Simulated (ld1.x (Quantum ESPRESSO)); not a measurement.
## Configuration tests for thorium (ultrasoft)

```
Element                 : thorium
Generator               : ld1.x (Quantum ESPRESSO) 7.5
Type                    : ultrasoft
Functional              : PBEsol
Relativity              : scalar-relativistic
Frozen core             : [Xe] 4f14 5d10
Valence charge          : 12
Reference configuration : 5f0 6s2 6p6 6d2 7s1.75 7p0.25
Partial waves           : 6s (bound): rcut 2.05, rcutus 2.80 bohr; 7s (bound): rcut 2.05, rcutus 2.80 bohr; 6p (bound): rcut 3.05, rcutus 3.40 bohr; 7p (bound): rcut 3.05, rcutus 3.40 bohr; 6d (bound): rcut 2.30, rcutus 3.15 bohr; 6d channel at 1 Ry: rcut 2.30, rcutus 3.15 bohr; 5f (bound, empty): rcut 1.60, rcutus 1.95 bohr; 5f channel at 3.3 Ry: rcut 1.60, rcutus 1.95 bohr
Local potential         : all-electron potential smoothed inside 1.50 bohr (lloc = -1)
Core correction         : a·sin(br)/r model core, default radius (core density twice the valence density)
Augmentation charge     : PSQ, inside the norm-conserving radii
```

Energies are relative to the spin-unpolarised reference configuration 5f0 6s2 6p6 6d2 7s1.75 7p0.25; without spin polarisation the order of configurations can differ from experiment. Not all tests gave a result: test run stopped at test 4 of 7 (negative rho).

Its overlap operator is not positive definite in a basis up to 400 Ry (lowest eigenvalue p -0.53), so the file is unfit for use: the generalised eigenproblem breaks down once the basis is large enough, and its test numbers describe a broken file.

```csv
valence configuration,charge,ΔE all-electron (eV),error AE − PS (meV)
5f0 6s2 6p6 6d2 7s2 7p0,0,-0.809,-6.4
5f0 6s2 6p6 6d2 7s1 7p0,+1,6.121,-5.1
5f0 6s2 6p6 6d2 7s0 7p0,+2,18.324,-11
```

Note: ghost state, extra bound levels that the all-electron valence spectrum of the same l lacks: s at -106.4 eV (p not tested). A true bound ghost makes a file unfit for plane-wave use.

Run time: the run behind this took 2.2 s on one thread (processor not recorded).
